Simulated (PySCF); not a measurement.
Ranking problems on computed properties.

Species are written as SMILES; each is one conformer at its optimised geometry, gas phase, non-relativistic unless stated; the electronic structure was computed with PySCF and density fitting.

Dipoles, sizes and rotational constants follow the conformer. The torsions of the flexible species, by atom-mapped SMILES:
- `[CH2:1]=[N:2][C@@:3]12[C@H:4]3[CH2:5][C@@H:6]1[C@@H:7]2[CH2:8]3`: C1–N2–C3–C4 0°
- `[H]\[N:8]=[CH:7]/[CH:6]=[CH:5]/[CH:4]=[CH:3]/[CH:2]=[CH2:1]`: C1–C2–C3–C4 180°, C3–C4–C5–C6 180°, C5–C6–C7–N8 180°
- `[CH:1]#[C:2][CH2:3][N:4]([CH3:5])[CH2:6][C:7]#[CH:8]`: C2–C3–N4–C5 68°, C3–N4–C6–C7 -62°
- `[CH3:1][CH2:2][SiH2:3][CH2:4][Cl:5]`: C1–C2–Si3–C4 180°, C2–Si3–C4–Cl5 -60°
- `[CH2:1]=[CH:2][PH2+:3][C:4]([CH3:5])([CH3:6])[CH3:7]`: C1–C2–P3–C4 109°, C2–P3–C4–C5 178°
- `[F:1][C:2]([F:3])([F:4])[O:5][C:6]1=[CH:7][CH2:8][CH2:9][CH+:10]1`: F1–C2–O5–C6 180°, C2–O5–C6–C7 0°
- `[CH3:1]/[N:2]=[CH:3]/[CH:4]1[CH2:5][SiH2:6][CH2:7]1`: N2–C3–C4–C5 110°

The conformers of `C[C@H]1CCC=C1C#N` and `CC1(C)C=C[SiH2]N1` aren't listed.

Task: Rank by dipole moment, highest first (PBE0/def2-SVPD at GFN2-xTB geometries).
A. `CC[SiH2]CCl`
B. `C#CCN(C)CC#C`
C. `[H]\N=C/C=C/C=C/C=C`
D. `C=N[C@@]12[C@H]3C[C@@H]1[C@@H]2C3`
E. `CC1=C(F)[P@@]1(C)=O`

Result: E (4.33 D), C (3.56 D), A (1.73 D), D (1.32 D), B (0.61 D).

Task: Rank by lowest singlet excitation, highest first (TDDFT PBE0/def2-SVPD at GFN2-xTB geometries).
A. `C(=C\C=N/[H])/C=C/C=C`
B. `FC(F)(F)OC1=CCC[CH+]1`
C. `C(C)(C)([PH2+]C=C)C`
D. `C=N[C@@]12[C@H]3C[C@@H]1[C@@H]2C3`

Result: C (6.78 eV), D (4.82 eV), B (4.14 eV), A (3.97 eV).

Task: Rank by static isotropic polarisability, highest first (PBE0/def2-SVPD at GFN2-xTB geometries).
A. `FC(F)(F)OC1=CCC[CH+]1`
B. `[H]\N=C/C=C/C=C/C=C`
C. `C/N=C/C1C[SiH2]C1`
D. `CC1=C(F)[P@@]1(C)=O`
E. `CC[SiH2]CCl`
F. `C=N[C@@]12[C@H]3C[C@@H]1[C@@H]2C3`
G. `C=C[PH2+]C(C)(C)C`
H. `C#CCN(CC#C)C`

Result: B (128.5 au), C (94.4 au), G (90.6 au), H (87.4 au), F (84.6 au), E (78.3 au), D (72.6 au), A (70.9 au).

Task: Rank by lowest triplet excitation (Tamm–Dancoff), highest first (TDA PBE0/def2-SVPD at GFN2-xTB geometries).
A. `C(#C)CN(C)CC#C`
B. `CC1(C=C[SiH2]N1)C`
C. `C[C@H]1CCC=C1C#N`
D. `[H]\N=C/C=C/C=C/C=C`
E. `C=C[PH2+]C(C)(C)C`
F. `C=N[C@@]12[C@H]3C[C@@H]1[C@@H]2C3`
G. `CC[SiH2]CCl`

Result: G (5.99 eV), A (5.36 eV), B (4.38 eV), E (4.23 eV), F (3.93 eV), C (3.56 eV), D (2.15 eV).

Task: By how much do the two ends of that ranking differ?

Result: By 3.84 eV, between `CC[SiH2]CCl` and `[H]\N=C/C=C/C=C/C=C`.

Task: Rank by electronic spatial extent ⟨r²⟩ about the centre of nuclear charge, highest first (PBE0/def2-SVPD at GFN2-xTB geometries).
A. `C=C[PH2+]C(C)(C)C`
B. `CC1=C(F)[P@@]1(C)=O`
C. `C=N[C@@]12[C@H]3C[C@@H]1[C@@H]2C3`
D. `[H]\N=C/C=C/C=C/C=C`
E. `CC[SiH2]CCl`
F. `C#CCN(C)CC#C`

Result: D (1915 bohr²), F (1149 bohr²), A (1097 bohr²), E (986 bohr²), B (946 bohr²), C (820 bohr²).

Task: Rank by HOMO–LUMO gap, highest first (PBE0/def2-SVPD at GFN2-xTB geometries).
A. `C#CCN(C)CC#C`
B. `C=N[C@@]12[C@H]3C[C@@H]1[C@@H]2C3`
C. `C/N=C/C1C[SiH2]C1`
D. `FC1[P@](C)(C=1C)=O`
E. `C(/C=N\[H])=C\C=C\C=C`
F. `FC(F)(F)OC1=CCC[CH+]1`

Result: D (7.52 eV), A (7.15 eV), C (6.97 eV), B (6.35 eV), F (4.62 eV), E (4.26 eV).

Task: By how much do the two ends of that ranking differ?

Result: By 3.26 eV, between `CC1=C(F)[P@@]1(C)=O` and `[H]\N=C/C=C/C=C/C=C`.

Run times: 10 timed runs behind this (TDDFT PBE0/def2-SVPD; inputs of 13 to 21 atoms) needed 29 s to 2.1 min of wall time each (median 51 s), on one thread of Arm Neoverse N1 or Arm Neoverse V1 (where recorded). Some hosts were shared with other jobs.
